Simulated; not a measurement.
A set of 12 reactions (ligand exchange), with CCSD(T)/CBS values in kJ/mol:

```
                                                                 reaction      ΔE
                   `CCBS[SiH3]` + `[OH][GeH]` → `[SiH3][O][GeH]` + `CCBS`   -40.7
              `C[SiH2][SiH2][SeH]` + `CCS` → `CCS[SiH2]C` + `[SiH3][SeH]`   -54.3
`C[SiH2][SiH2][SeH]` + `N[SiH](O)O` → `C[SiH2]N[SiH](O)O` + `[SiH3][SeH]`   -53.7
            `C[SiH2]OB(O)O` + `FC(F)(F)S` → `OB(O)SC(F)(F)F` + `C[SiH2]O`    72.7
         `B[SiH](O)[SiH3]` + `BC[SiH2]S` → `BC[SiH2]S[SiH3]` + `B[SiH2]O`   -60.2
                     `C[O][ZnH]` + `C[SiH2]O` → `C[SiH2][O][ZnH]` + CH₃OH   -37.8
                        `O[SiH]([AlH2])S` + H₂S → `O[SiH](S)S` + `[AlH3]`   -59.6
              `C=CCB(Cl)Cl` + `OCC(F)(F)F` → `FC(F)(F)COB(Cl)Cl` + `C=CC`  -113.9
                   `N=C(Cl)BN` + `[SiH3][SeH]` → `NB[Se][SiH3]` + `N=CCl`   -27.2
                                 `ClC[SiH2]Cl` + H₂S → `S[SiH2]CCl` + HCl    39.0
         `C[SiH2][Se]C` + `C[SiH](S)Cl` → `C[SiH2]S[SiH](C)Cl` + `C[SeH]`    -6.6
                  `[GeH3][SnH3]` + `OC(O)F` → `OC(F)[O][GeH3]` + `[SnH4]`    19.1
```

Isolated molecules relaxed with PBE0-D4/def2-TZVP; ΔE leaves out vibrations. CCSD(T)/CBS adds triple-zeta CCSD(T) − MP2 to the extrapolated MP2 energy (def2 sets, frozen cores). This one scheme is used for every species. Functionals use def2-TZVPP. B3LYP here is the variant with VWN-RPA as its local correlation; programs differ in this. def2 core potentials past Kr. For Ge, Se, Sn outer-core shells are correlated without core-valence functions, which leaves a few kJ/mol of doubt a bond. Scalar relativity is left out up to krypton. One conformer a species, not always the lowest. Close contacts that the SMILES don't draw, and that count in the energies: S···Al 2.49 Å in `O[SiH]([AlH2])S`.

Task: Give the mean, mean absolute and largest difference (level minus CCSD(T)/CBS, kJ/mol) for: PBE-D4, r2SCAN-D4, PBE0-D4, B3LYP-D4, ωB97M-V, r2SCAN, HF/def2-TZVPP, CCSD/def2-TZVPP, CCSD(T)/def2-TZVPP, MP2/def2-QZVPP, SCS-MP2/def2-QZVPP, HF/CBS(def2), MP2/CBS(def2), CCSD/CBS(def2). (An estimate is asked.)

Result: the program gave:
```
             level  mean  mean absolute  largest
            PBE-D4   6.7            9.8     22.4
         r2SCAN-D4   1.9            4.3     10.2
           PBE0-D4   4.1            6.1     13.9
          B3LYP-D4   0.3            3.6     -6.5
           ωB97M-V  -1.4            2.6     -8.0
            r2SCAN   2.2            4.3     10.4
     HF/def2-TZVPP  -5.4           13.0    -27.0
   CCSD/def2-TZVPP  -0.9            3.4     -9.7
CCSD(T)/def2-TZVPP  -0.6            2.4    -10.3
    MP2/def2-QZVPP  -3.7            4.0    -11.1
SCS-MP2/def2-QZVPP  -4.0            4.8    -10.2
      HF/CBS(def2)  -5.9           13.7    -27.5
     MP2/CBS(def2)  -3.3            4.5    -12.3
    CCSD/CBS(def2)  -0.3            1.9      4.7
```

The largest T1 diagnostic in the set is 0.017, for `C[O][ZnH]` (customary mark 0.02).

CCSD(T)/CBS is a level of theory with its own doubt, and the functionals carry their triple-zeta basis error, so these figures describe this set and don't rank the functionals.

Wall times of runs on species here (2 to 15 atoms): PBE0-D4/def2-TZVPP single point (43 runs), 0.2 to 13 s each on 2 to 4 threads, plus one NVIDIA H100 GPU for 6 of the runs; r2SCAN-D4/def2-TZVPP single point (43 runs), 0.45 to 11 s each on 2 to 4 threads, plus one NVIDIA H100 GPU for 6 of the runs; B97M-V/def2-TZVPP single point (34 runs), 0.55 to 19 s each on 2 to 4 threads, plus one NVIDIA H100 GPU for one of the runs; wB97M-V/def2-TZVPP single point (43 runs), 0.7 to 23 s each on 2 to 4 threads, plus one NVIDIA H100 GPU for 6 of the runs; PBE0-D4/def2-TZVP relaxation (43 runs), 0.6 s to 1.8 min each on 2 to 4 threads, plus one NVIDIA H100 GPU for 7 of the runs; PBE0-D4/def2-TZVP vibrational analysis (34 runs), 1.5 s to 4.3 min each on 2 to 4 threads, plus one NVIDIA H100 GPU for 2 of the runs. They ran on various AMD EPYC, Arm Neoverse and Intel Xeon processors (where recorded). Some hosts and some GPUs were shared with other jobs. The program was a development build.
